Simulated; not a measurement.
Program: an electronic-structure code.

Input file:

```yaml
crystal:
  periodic: [false, false, false]
  atoms:
    - { symbol: Ga, position_ang: [-0.979599, 1.245403, -0.368177] }
    - { symbol: C, position_ang: [0.598287, -0.007849, -0.586856] }
    - { symbol: C, position_ang: [0.348416, -1.455438, -0.112574] }
    - { symbol: H, position_ang: [-0.758616, 2.803031, -0.575362] }
    - { symbol: H, position_ang: [-2.431465, 0.612859, -0.274755] }
    - { symbol: H, position_ang: [0.433114, 0.748567, 1.695769] }
    - { symbol: F, position_ang: [-0.39516, 1.147808, 1.916294] }
    - { symbol: H, position_ang: [1.496402, 0.429169, -0.083883] }
    - { symbol: H, position_ang: [0.875281, 0.006419, -1.664649] }
    - { symbol: H, position_ang: [0.100062, -1.500654, 0.970185] }
    - { symbol: H, position_ang: [1.225866, -2.118852, -0.272285] }
    - { symbol: H, position_ang: [-0.512489, -1.910462, -0.643708] }
basis:
  gaussian: { orbitals: def2-SVP }
hamiltonian:
  xc: blyp
  dispersion: d4
neb:
  order_check: false
  images: 9
  f_tol: 0.05
  max_iterations: 3
  final_atoms:
    - { symbol: Ga, position_ang: [-1.40966104, 1.71310362, -0.05457933] }
    - { symbol: C, position_ang: [0.93474806, -0.14189524, -0.01639638] }
    - { symbol: C, position_ang: [0.47976748, -1.60875209, -0.06163838] }
    - { symbol: H, position_ang: [-0.77249109, 2.89819531, -0.86799454] }
    - { symbol: H, position_ang: [-2.33686818, 0.51223123, -0.46438487] }
    - { symbol: H, position_ang: [0.5777604, 0.36861733, 0.90262764] }
    - { symbol: F, position_ang: [-1.17408215, 1.85721442, 1.71423105] }
    - { symbol: H, position_ang: [2.0393579, -0.03842347, -0.02588021] }
    - { symbol: H, position_ang: [0.58038612, 0.41905302, -0.91367068] }
    - { symbol: H, position_ang: [0.85916076, -2.17048263, 0.81566985] }
    - { symbol: H, position_ang: [0.84808877, -2.12112935, -0.9733882] }
  initial_path: idpp
```

Launched with:

```bash
$ dft run input.yaml --threads 2 --pin off --max-ram 3072MiB --backend cpu --events-out ev --progress --plain --runs-dir out
```

Task: What happens when this is run?

Result: The input was rejected before any iteration.

```
Error: invalid value for `neb.final_atoms`: lists 11 atoms but crystal.atoms has 12 — the final endpoint must contain the same atoms in the same order
```

Timing: the BLYP-D4/def2-SVP path search behind this (12 atoms in its input) lasted 0.02 s of wall time on 2 threads of Intel Xeon Platinum 8488C (Sapphire Rapids). The host was shared, so the time is rough. The program was a development build.
